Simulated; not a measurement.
Computed with an electronic-structure code on PBE0-D4/def2-TZVP structures; ΔE is electronic, products minus reactants. CCSD(T)/CBS adds triple-zeta CCSD(T) − MP2 to the extrapolated MP2 energy (def2 sets, frozen cores). Functionals use def2-TZVPP. B3LYP here is the variant with VWN-RPA as its local correlation; programs differ in this. Each species was taken in one conformer, which may not be the lowest.

Reaction (redistribution): `[OH][AlH][NH][SiH3]` + `CC1BN1` → `[SiH3]C1BN1` + `C[NH][AlH][OH]`

(1) Is it downhill or uphill in electronic energy at CCSD(T)/CBS, and by how much? (Estimate.)

(2) What do these levels give: LDA (SPW92), BLYP-D4, PBE0-D4, BHLYP-D4, B3LYP, r2SCAN0, BHLYP, MP2/def2-SVP, CCSD/def2-SVP, SCS-MP2/def2-TZVPP, HF/def2-QZVPP, SCS-MP2/def2-QZVPP? (Best estimate.)

(3) What do rigid-rotor, harmonic-oscillator terms from PBE0-D4/def2-TZVP frequencies (298.15 K, 1 bar) make of the CCSD(T)/CBS value? (Estimate.)

Largest T1 diagnostic among the species: 0.014.

Results:

(1) Computed: Uphill: ΔE = +26.5 kcal/mol.

(2) Computed: LDA (SPW92) 24.3, BLYP-D4 24.2, PBE0-D4 25.0, BHLYP-D4 26.9, B3LYP 25.3, r2SCAN0 26.6, BHLYP 26.8, MP2/def2-SVP 26.3, CCSD/def2-SVP 25.3, SCS-MP2/def2-TZVPP 27.1, HF/def2-QZVPP 28.1, SCS-MP2/def2-QZVPP 27.2 kcal/mol.

(3) The calculation gave: ΔZPE = -0.3 kcal/mol, ΔH = +26.4 kcal/mol, ΔS = 4 J/(mol·K), ΔG = +26.1 kcal/mol.

At CCSD(T), def2-SVP lies −1.4 kcal/mol from the extrapolated value and def2-TZVPP −0.0 kcal/mol. Leaving LDA and LC-ωPBE aside and taking each functional with its dispersion term where it has one, the values, not all of them listed here, spread over 3.4 kcal/mol, from revPBE-D4 to BHLYP-D4. From PBE to PBE0 (25 % exact exchange), in def2-TZVPP and without D4, ΔE moves by +1.3 kcal/mol.

Wall-clock times of runs on species here (10 atoms): BLYP-D4/def2-TZVPP single point (4 runs), 2.2 to 2.4 s each; PBE-D4/def2-TZVPP single point (4 runs), 2.6 to 3.2 s each; BHLYP-D4/def2-TZVPP single point (4 runs), 2.8 to 3.6 s each; PBE0-D4/def2-TZVPP single point (4 runs), 2.8 to 3.4 s each; PBE0-D4/def2-TZVP relaxation (4 runs), 19 to 42 s each; PBE0-D4/def2-TZVP vibrational analysis (4 runs), 2.1 to 2.4 min each. They ran on 2 threads of various Arm Neoverse and Intel Xeon processors. The hosts were shared, so the times are rough. The program was a development build.
